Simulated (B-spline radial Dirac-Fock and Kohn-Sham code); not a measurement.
## Auger decay of the 3p3/2 hole in Cm⁺

System: Cm⁺, configuration [Rn] 5f7 7s1 7p1 (an excited configuration).

These are calculated numbers from a radial B-spline solver; the model is independent-particle rates on relativistic LDA orbitals of the hole state (multipoles up to L = 3, Coulomb Auger matrix elements, transition energies from Dirac-Fock). Kinetic energies are configuration averages from the vacuum level; the two-hole energies are estimated from single-hole states.

| transition | kinetic energy (eV) | width (meV) | share (%) |
| --- | --- | --- | --- |
| M3-M4N6 | 67.44 | 127 | 1.1 |
| M3-M4N7 | 79.87 | 193 | 1.7 |
| M3-M5N6 | 280.0 | 2810 | 24.9 |
| M3-M5N7 | 296.6 | 3420 | 30.3 |
| M3-M4O3 | 336.2 | 143 | 1.3 |
| M3-M5O1 | 400.8 | 324 | 2.9 |
| M3-M5O2 | 476.4 | 349 | 3.1 |
| M3-M5O3 | 551.3 | 341 | 3.0 |
| M3-M5O4 | 665.4 | 116 | 1.0 |
| M3-M5O5 | 677.1 | 173 | 1.5 |
| M3-N3N3 | 2364.6 | 137 | 1.2 |
| M3-N3N4 | 2653.7 | 209 | 1.9 |
| M3-N3N5 | 2710.6 | 268 | 2.4 |
| M3-N3N6 | 3088.5 | 208 | 1.8 |
| M3-N3N7 | 3103.6 | 237 | 2.1 |
| M3-N6N7 | 3826.1 | 250 | 2.2 |

Coster-Kronig rates are the weakest part of this model and often come out 1.5 to 2.5 times too large. The listed channels hold 82 % of the non-radiative rate. Summed by principal shells, of 11.3 eV in all: MMN 58.0 %, MNN 18.2 %, MMO 16.3 %, MNO 4.7 %, MMP 1.9 %, MNP 0.4 %.
